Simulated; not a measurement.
Consider the ligand exchange at a B–N bond: `BN(C)BC` + `OCO` → `CBOCO` + `BNC`.

Calculated with an electronic-structure code (gas phase, PBE0-D4/def2-TZVP geometries, no zero-point term in ΔE). CCSD(T)/CBS is the MP2 limit (def2-TZVPP, def2-QZVPP) plus CCSD(T) − MP2 in def2-TZVPP, frozen cores. This one scheme is used for every species. DFT in def2-TZVPP. B3LYP here is the variant with VWN-RPA as its local correlation; programs differ in this. Each species was taken in one conformer, which may not be the lowest.

`BN(C)BC`:

Cartesian coordinates in Å:
```
B -1.624 1.202 -0.490
N -0.506 0.465 -0.035
C 0.154 0.841 1.214
B -0.020 -0.648 -0.795
C 1.209 -1.519 -0.384
H -2.016 2.132 0.158
H -2.154 0.884 -1.510
H 1.205 1.085 1.044
H -0.338 1.714 1.642
H 0.111 0.028 1.942
H -0.607 -0.893 -1.809
H 0.939 -2.580 -0.415
H 1.657 -1.303 0.586
H 1.988 -1.408 -1.149
```

`OCO`:

```xyz
7

O    -0.779    0.465   -0.814
C    -0.192   -0.005    0.363
O     1.116   -0.457    0.175
H    -0.261    1.214   -1.125
H    -0.854   -0.801    0.718
H    -0.119    0.778    1.125
H     1.088   -1.194   -0.442
```

`CBOCO`:

```xyz
12

C     1.397    0.595    1.484
B     0.751    0.224    0.116
O    -0.598    0.190   -0.003
C    -1.218   -0.212   -1.204
O    -1.635   -1.531   -1.136
H     2.029   -0.231    1.830
H     0.667    0.824    2.263
H     2.073    1.449    1.370
H     1.414   -0.028   -0.860
H    -0.512   -0.152   -2.036
H    -2.056    0.474   -1.365
H    -2.313   -1.603   -0.458
```

`BNC`:

```xyz
9

B     0.478    1.209   -0.541
N     0.474    0.054    0.219
C    -0.581   -0.928    0.301
H    -0.479    1.460   -1.219
H     1.437    1.925   -0.499
H     1.277   -0.161    0.790
H    -1.403   -0.619   -0.345
H    -0.239   -1.915   -0.027
H    -0.963   -1.024    1.322
```

(1) Is it downhill or uphill in electronic energy at CCSD(T)/CBS, and by how much? (Best estimate.)

(2) What do these levels give: PBE-D4, B3LYP-D4, B2PLYP, PBE, PBE0, B3LYP, SCS-MP2/def2-TZVPP, CCSD/def2-TZVPP, CCSD(T)/def2-TZVPP, MP2/def2-QZVPP, SCS-MP2/def2-QZVPP, CCSD/CBS(def2)? (Best estimate.)

Largest T1 diagnostic among the species: 0.012.

Results:

(1) The program gave: Downhill: ΔE = -10.8 kcal/mol.

(2) The calculation gave: PBE-D4 -12.3, B3LYP-D4 -12.5, B2PLYP -12.8, PBE -13.1, PBE0 -12.2, B3LYP -13.8, SCS-MP2/def2-TZVPP -11.2, CCSD/def2-TZVPP -11.5, CCSD(T)/def2-TZVPP -11.4, MP2/def2-QZVPP -10.3, SCS-MP2/def2-QZVPP -10.9, CCSD/CBS(def2) -11.0 kcal/mol.

The D4 term adds +1.3 kcal/mol with B3LYP and +0.7 kcal/mol with PBE0; it sums over pairs of atoms, weighted by their polarisabilities, and B3LYP, whose exchange is more repulsive, gets the larger term. From PBE to PBE0 (25 % exact exchange), in def2-TZVPP and without D4, ΔE moves by +0.9 kcal/mol.

Wall-clock times of runs on species here (7 to 14 atoms): PBE0-D4/def2-TZVPP single point (4 runs), 0.85 to 3.1 s each on 2 to 4 threads; PBE-D4/def2-TZVPP single point (4 runs), 0.9 to 3 s each on 2 to 4 threads; CCSD(T)/def2-QZVPP single point, 3.1 s on one NVIDIA H100 GPU, with 2 threads; PBE0-D4/def2-TZVP relaxation (4 runs), 4.7 to 25 s each on 2 to 4 threads; CCSD(T)/def2-TZVPP single point (4 runs), 10 s to 3.3 min each on 2 to 4 threads; PBE0-D4/def2-TZVP vibrational analysis (2 runs), 28 s to 2.1 min each on 4 threads. They ran on various AMD EPYC and Arm Neoverse processors. The hosts and some GPUs were shared, so the times are rough. The program was a development build.
